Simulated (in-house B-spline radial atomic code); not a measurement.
A calculation on the californium ion Cf³⁺ (with a hole in an inner shell): its settings, and results tabulated from the run. Computed with a B-spline radial code for spherical atoms: Dirac-Hartree-Fock, average of configuration, Fermi nucleus of rms radius 5.84348 fm.

Command:
```bash
python run_scf.py task.json out
```
Settings (nuclear radius in fm, mass in u):
```
Z                98
configuration    1s2 2s1 2p6 3s2 3p6 3d10 4s2 4p6 4d10 4f14 5s2 5p6 5d10 5f10 6s2 6p6
hamiltonian      dirac
method           hf
spin_polarised   False
nucleus          fermi
rms_radius       5.84348
atomic_mass      251.07959
speed_of_light   137.035999084
```

Output (hartree, bohr):
```
 radial grid: 77 intervals, B-splines of order 8, outer radius 51.8919 bohr

 iter        energy (Eh)    residual
    1      -32063.471869    1.75e+00
    2      -32080.485535    8.12e-01
    3      -32095.934307    2.25e-01
    4      -32096.873072    7.32e-02
    5      -32096.969810    1.84e-02
    6      -32096.980477    8.27e-03
    7      -32096.982155    1.95e-03
    8      -32096.982328    6.92e-04
    9      -32096.982341    6.20e-05
   10      -32096.982341    5.38e-06
   11      -32096.982341    2.47e-07

 total energy                    -32096.98234
 kinetic                           40358.8352
 electron-nucleus                 -83817.8888
 electron-electron                 11362.0713

 first-order corrections (not in the total)
   Gaunt                            49.9741
   retardation                      -5.2530
   frequency dependence             -1.4181
   self-energy                      42.0708
   Uehling                         -11.5972
   Wichmann-Kroll                    0.6632
   recoil                            0.0379

 orbital      occ     eigenvalue          <r>       <r^2>       <1/r>       r_max    small
 1s1/2      2.000     -5016.2104    0.0124001 0.000218054     137.741    0.007213  1.48e-01
 2s1/2      1.000      -977.1412    0.0511176  0.00317415     35.4274      0.0439  3.54e-02
 2p1/2      2.000      -943.8500    0.0408893  0.00213935     35.4675      0.0307  3.57e-02
 2p3/2      4.000      -748.2557    0.0518861  0.00328353     24.6135     0.04037  2.94e-02
 3s1/2      2.000      -256.8066      0.13262   0.0203203     12.9313      0.1239  1.25e-02
 3p1/2      2.000      -242.4343     0.124006   0.0180847     12.7927       0.114  1.24e-02
 3p3/2      4.000      -195.7637     0.143527   0.0239934     9.90555      0.1329  1.05e-02
 3d3/2      4.000      -172.9407     0.123094   0.0177864     9.80945      0.1014  1.04e-02
 3d5/2      6.000      -163.7389       0.1288   0.0193482     9.26111      0.1064  9.98e-03
 4s1/2      2.000       -70.7472     0.286073   0.0925227     5.53573      0.2743  4.63e-03
 4p1/2      2.000       -63.8812     0.282876   0.0912011     5.42323      0.2692  4.53e-03
 4p3/2      4.000       -51.1055     0.319199     0.11579     4.45955      0.3043  3.86e-03
 4d3/2      4.000       -40.0728      0.31262    0.112566     4.28879      0.2906  3.64e-03
 4d5/2      6.000       -37.7246      0.32337    0.120209     4.09589      0.3006  3.47e-03
 4f5/2      6.000       -22.9151     0.306508    0.109159      3.8517      0.2514  3.12e-03
 4f7/2      8.000       -22.2648     0.311709    0.112738     3.77839      0.2558  3.05e-03
 5s1/2      2.000       -17.6136      0.58703    0.385113     2.47639      0.5605  1.55e-03
 5p1/2      2.000       -14.6887     0.604892    0.410813     2.36721      0.5718  1.45e-03
 5p3/2      4.000       -11.4391     0.680446    0.519578     2.00904       0.641  1.20e-03
 5d3/2      4.000        -6.9929     0.745606    0.631463     1.79265      0.6788  9.91e-04
 5d5/2      6.000        -6.4831     0.772621    0.677875     1.71595      0.7016  9.31e-04
 5f5/2      4.286        -1.5848      1.05686     1.33924     1.24522      0.8301  5.25e-04
 5f7/2      5.714        -1.5116      1.08696      1.4206     1.21071      0.8468  5.00e-04
 6s1/2      2.000        -3.5578      1.29693     1.88061      1.0352       1.184  3.75e-04
 6p1/2      2.000        -2.5813      1.41686     2.25442    0.938025       1.271  3.15e-04
 6p3/2      4.000        -2.0072      1.64707     3.04411    0.781719       1.464  2.30e-04
```

Run time, properties included: 1.9 s on 1 thread of Arm Neoverse V1, on a shared host.

For the Dirac Hamiltonian the kinetic term is c α·p + (β - 1)c².
